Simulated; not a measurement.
Reactions of `C[SiH2][AlH][O][SiH3]`.

Calculated with an electronic-structure code (gas phase, PBE0-D4/def2-TZVP geometries, no zero-point term in ΔE). CCSD(T)/CBS is the MP2 limit (def2-TZVPP, def2-QZVPP) plus CCSD(T) − MP2 in def2-TZVPP, frozen cores. This one scheme is used for every species. DFT in def2-TZVPP. B3LYP here is the variant with VWN-RPA as its local correlation; programs differ in this. For Ge outer-core shells are correlated without core-valence functions, which leaves a few kJ/mol of doubt a bond. Scalar relativity is left out up to krypton. Each species was taken in one conformer, which may not be the lowest.

| reaction | CCSD(T)/CBS(def2) (kcal/mol) |
| --- | --- |
| `C[SiH2][AlH][O][SiH3]` + `CN[SiH3]` → `C[SiH2]N(C)[SiH3]` + `[AlH2][O][SiH3]` | -14.1 |
| `C[SiH2][AlH][O][SiH3]` + `[AlH2][SiH2]O[SiH3]` → `C[SiH2][AlH][AlH2]` + `[SiH3]O[SiH2]O[SiH3]` | 4.6 |
| `C[SiH2][AlH][O][SiH3]` + `C=CCC` → `C=CCC[SiH3]` + `C[SiH2][AlH][OH]` | 28.1 |
| `C[SiH2][AlH][O][SiH3]` + `C#CF` → `FC#C[SiH3]` + `C[SiH2][AlH][OH]` | ? |
| `C[SiH2][AlH][O][SiH3]` + `O[SiH2][AlH2]` → `[AlH2][SiH2]O[SiH3]` + `C[SiH2][AlH][OH]` | ? |
| `C[SiH2][AlH][O][SiH3]` + CH₄ → `[CH3][AlH][SiH2]C` + `O[SiH3]` | ? |
| `C[SiH2][AlH][O][SiH3]` + `N=CF` → `C[SiH2]/N=C/F` + `[AlH2][O][SiH3]` | -12.7 |
| `C[SiH2][AlH][O][SiH3]` + `[SiH3][O][GeH2][SH]` → `[SiH3][O][AlH][O][SiH3]` + `C[SiH2][GeH2][SH]` | -33.4 |
| `C[SiH2][AlH][O][SiH3]` + `BO[SiH2]N` → `C[SiH2]O[SiH2]N` + `[BH2][AlH][O][SiH3]` | 14.0 |
| `C[SiH2][AlH][O][SiH3]` + CH₄ → `[CH3][AlH][O][SiH3]` + `C[SiH3]` | 0.6 |

Task: Fill in the missing values. (Best estimate.)

Result: The calculation gave: `C[SiH2][AlH][O][SiH3]` + `C#CF` → `FC#C[SiH3]` + `C[SiH2][AlH][OH]`: +15.5 kcal/mol; `C[SiH2][AlH][O][SiH3]` + `O[SiH2][AlH2]` → `[AlH2][SiH2]O[SiH3]` + `C[SiH2][AlH][OH]`: +1.1 kcal/mol; `C[SiH2][AlH][O][SiH3]` + CH₄ → `[CH3][AlH][SiH2]C` + `O[SiH3]`: +41.7 kcal/mol.

Largest T1 diagnostic: 0.013, for `N=CF`.

Wall-clock times of runs on species here (4 to 16 atoms): PBE0-D4/def2-TZVPP single point (26 runs), 0.25 to 6.5 s each on 2 to 4 threads, plus one NVIDIA H100 GPU for one of the runs; PBE0-D4/def2-TZVP vibrational analysis (20 runs), 1.7 s to 4.2 min each on 2 to 4 threads, plus one NVIDIA H100 GPU for one of the runs. They ran on various AMD EPYC, Arm Neoverse and Intel Xeon processors (where recorded). Some hosts and some GPUs were shared with other jobs. The program was a development build.
